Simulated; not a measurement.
Program: an electronic-structure code. Geometries: PBE0-D4/def2-TZVP. ΔE: electronic, gas phase. CCSD(T)/CBS adds triple-zeta CCSD(T) − MP2 to the extrapolated MP2 energy (def2 sets, frozen cores). DFT in def2-TZVPP. Each species was taken in one conformer, which may not be the lowest.

Consider the formal exchange of groups at the Al–Cl bond: `[CH3][AlH][Cl]` + `CCCOC` → `CO[CH2][AlH][CH3]` + `CCCl`.

```json
{"level": "BHLYP-D4", "ΔE (kcal/mol)": "55.3"}
{"level": "ωB97X-V", "ΔE (kcal/mol)": "53.6"}
{"level": "B2PLYP", "ΔE (kcal/mol)": "54.2"}
{"level": "PBE-QIDH", "ΔE (kcal/mol)": "55.4"}
{"level": "BHLYP", "ΔE (kcal/mol)": "56.0"}
{"level": "RPA@PBE/def2-TZVPP", "ΔE (kcal/mol)": "52.5"}
{"level": "MP2/def2-SVP", "ΔE (kcal/mol)": "59.5"}
{"level": "CCSD/CBS(def2)", "ΔE (kcal/mol)": "55.2"}
```

**Question.** What does CCSD(T)/CBS give? (An estimate is asked.)

**Answer.** The calculation gave: +54.3 kcal/mol. The listed levels differ from it by 1.0, -0.7, -0.1, 1.1, 1.7, -1.8, 5.2, 0.9 kcal/mol.

Largest T1 diagnostic among the species: 0.011.

From r2SCAN to r2SCAN0 (25 % exact exchange), in def2-TZVPP and without D4, ΔE moves by +1.5 kcal/mol. In def2-TZVPP, CCSD(T) changes the Hartree–Fock value by −4.6 kcal/mol (the triples alone add −0.9 kcal/mol) and MP2 changes it by −3.4 kcal/mol. Leaving LDA and LC-ωPBE aside and taking each functional with its dispersion term where it has one, the values, not all of them listed here, spread over 5.6 kcal/mol, from revPBE-D4 to PBE-QIDH.

CCSD(T)/CBS has its own doubt, a few kJ/mol and more with outer-core shells, so smaller differences from it don't rank the levels.

Wall times of runs on species here (7 to 15 atoms): revPBE-D4/def2-TZVPP single point (4 runs), 1.5 to 2.7 s each; PBE0-D4/def2-TZVPP single point (4 runs), 2 to 3.7 s each; LC-wPBE/def2-TZVPP single point (3 runs), 1.9 to 3.4 s each; CCSD(T)/def2-SVP single point (4 runs), 1.1 to 13 s each; PBE0-D4/def2-TZVP relaxation (4 runs), 8 to 42 s each; CCSD(T)/def2-TZVPP single point (4 runs), 16 s to 14 min each. They ran on 2 to 4 threads of Arm Neoverse V1 (where recorded). Some hosts were shared, and the program was a development build.
